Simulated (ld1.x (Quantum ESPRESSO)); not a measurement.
lanthanum TM: all-electron and pseudo phase curves

* Element: lanthanum (La)
* Generator: ld1.x (Quantum ESPRESSO) 7.5
* Type: norm-conserving Troullier–Martins (Kleinman–Bylander form)
* Functional: PBE
* Relativity: scalar-relativistic
* Frozen core: [Kr] 4d10
* Valence charge: 11
* Reference configuration: 4f0 5s2 5p6 5d0 6s0 6p0 (charge +3)
* Partial waves: 5s (bound): rc 1.95 bohr; 5p (bound): rc 2.15 bohr; 5d (bound, empty): rc 3.50 bohr; 4f (bound, empty): rc 1.75 bohr
* Local potential: all-electron potential smoothed inside 2.55 bohr (lloc = -1)
* Core correction: Bessel-smoothed model core, default radius (core density twice the valence density)

The phase is arctan(r·u′/u) with u = r·R(r), unwrapped; energies in Ry, scanned from -7 to 5 Ry. A pole is an energy at which the radial function vanishes at the test radius. The pseudo phase is shifted by a multiple of π to meet the all-electron one at the reference energy, and phase errors are pseudo minus all-electron; the curves can meet again beyond the range given. Levels narrower than the energy grid can be missing from the lists of poles.

For each channel, where are the poles, and over which energies does the pseudopotential scatter like the atom?

```tsv
channel	radius (bohr)	reference energy (Ry)	poles, all-electron	poles, pseudo	unbroken range about the reference energy with phases within 0.05 rad	phase error 1 Ry above the reference energy (rad)
s	3.81	-4.53	-4.52, -0.55, 4.06	-4.52, -0.48, 4.30	below -1.8	+0.000
p	3.81	-3.29	-3.26, 0.24	-3.26, 0.25, 4.88	the whole range	+0.000
d	3.81	-1.72	-1.52, 1.71	-1.52, 1.61	below -0.2	-0.004
f	3.81	-2.01	-2.00, 0.41, 3.86	-2.00, 0.58, 4.69	below -0.8	+0.017
```

Phases in the p channel:

| E (Ry) | all-electron | pseudo |
| --- | --- | --- |
| -7.00 | 1.456 | 1.456 |
| -6.74 | 1.453 | 1.453 |
| -6.48 | 1.450 | 1.450 |
| -6.22 | 1.446 | 1.446 |
| -5.96 | 1.442 | 1.442 |
| -5.70 | 1.438 | 1.438 |
| -5.44 | 1.433 | 1.433 |
| -5.18 | 1.428 | 1.428 |
| -4.92 | 1.421 | 1.421 |
| -4.66 | 1.414 | 1.414 |
| -4.40 | 1.405 | 1.405 |
| -4.14 | 1.394 | 1.394 |
| -3.88 | 1.379 | 1.379 |
| -3.62 | 1.350 | 1.350 |
| -3.36 | 1.110 | 1.110 |
| -3.10 | -1.727 | -1.727 |
| -2.84 | -1.776 | -1.776 |
| -2.58 | -1.812 | -1.812 |
| -2.32 | -1.853 | -1.853 |
| -2.06 | -1.912 | -1.912 |
| -1.80 | -2.011 | -2.010 |
| -1.54 | -2.215 | -2.211 |
| -1.28 | -2.779 | -2.765 |
| -1.02 | -3.837 | -3.822 |
| -0.76 | -4.333 | -4.327 |
| -0.50 | -4.520 | -4.516 |
| -0.24 | -4.615 | -4.612 |
| 0.02 | -4.674 | -4.672 |
| 0.28 | -4.718 | -4.716 |
| 0.54 | -4.755 | -4.753 |
| 0.80 | -4.790 | -4.788 |
| 1.06 | -4.828 | -4.825 |
| 1.32 | -4.873 | -4.870 |
| 1.58 | -4.936 | -4.933 |
| 1.84 | -5.041 | -5.036 |
| 2.10 | -5.271 | -5.264 |
| 2.36 | -5.988 | -5.990 |
| 2.62 | -7.086 | -7.103 |
| 2.88 | -7.473 | -7.484 |
| 3.14 | -7.618 | -7.627 |
| 3.40 | -7.693 | -7.700 |
| 3.66 | -7.740 | -7.747 |
| 3.92 | -7.772 | -7.779 |
| 4.18 | -7.797 | -7.804 |
| 4.44 | -7.817 | -7.824 |
| 4.70 | -7.834 | -7.842 |
| 4.96 | -7.849 | -7.859 |

Cost: the run behind this took 3.1 s of wall time on one thread (processor not recorded).
